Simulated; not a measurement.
Cs, configuration [Kr] 4d10 5s2 5p5.75 6s1 5d0.25 (fractional occupations, a model configuration). Method: scalar-relativistic Kohn-Sham, SCAN, spin-polarised, spherical densities, finite nucleus; open shells are filled with parallel spins first (spin-orbit coupling, left out, can overturn this in heavy ions); meta-GGA in the generalised Kohn-Sham scheme; Fermi nuclear charge, rms radius 4.8041 fm; computed with a radial shooting solver on a logarithmic mesh with Libxc functionals.

Normalised radial functions P(r) = r R(r), r in bohr:

r	4d down	5p down	6s up
0.0009117	0.0000	0.0004	0.0071
0.001256	0.0000	0.0008	0.0093
0.001743	0.0000	0.0013	0.0122
0.0024	0.0000	0.0023	0.0158
0.003305	0.0001	0.0041	0.0200
0.004588	0.0003	0.0072	0.0249
0.006319	0.0007	0.0124	0.0298
0.008702	0.0016	0.0212	0.0340
0.01208	0.0039	0.0359	0.0358
0.01664	0.0091	0.0579	0.0328
0.02291	0.0208	0.0891	0.0221
0.03155	0.0459	0.1276	0.0018
0.0438	0.0979	0.1642	-0.0266
0.06031	0.1908	0.1744	-0.0517
0.08306	0.3365	0.1262	-0.0555
0.1153	0.5229	-0.0054	-0.0193
0.1588	0.6587	-0.1750	0.0454
0.2187	0.5945	-0.2583	0.0852
0.3035	0.1834	-0.1125	0.0360
0.418	-0.4879	0.2091	-0.0779
0.5757	-1.0718	0.3985	-0.1239
0.7991	-1.1826	0.1634	-0.0051
1.101	-0.8319	-0.3627	0.1694
1.516	-0.3900	-0.7482	0.1949
2.104	-0.1124	-0.7463	0.0035
2.897	-0.0197	-0.4631	-0.2737
3.99	-0.0017	-0.1826	-0.4601
5.539	0.0000	-0.0432	-0.4584
7.628	0.0000	-0.0027	-0.2901
10.5	0.0000	-0.0001	-0.1087
14.58	0.0000	0.0000	-0.0205
20.08	0.0000	0.0000	-0.0019

4d down: eigenvalue -76.680 eV, 1 radial node at r = 0.334 bohr, <r> = 0.837 bohr, 90 % of the charge inside 1.27 bohr. 5p down: eigenvalue -14.585 eV, 3 radial nodes at r = 0.114, 0.343, 0.891 bohr, <r> = 2.06 bohr, 90 % of the charge inside 3.04 bohr. 6s up: eigenvalue -2.672 eV, 5 radial nodes at r = 0.0323, 0.128, 0.338, 0.806, 2.11 bohr, <r> = 5.44 bohr, 90 % of the charge inside 7.96 bohr.

Empty levels of this run are not shown, since the potential may be unsettled where no density lies.

Timing: the calculation behind this took 0.3 s of wall time on one thread (processor not recorded).
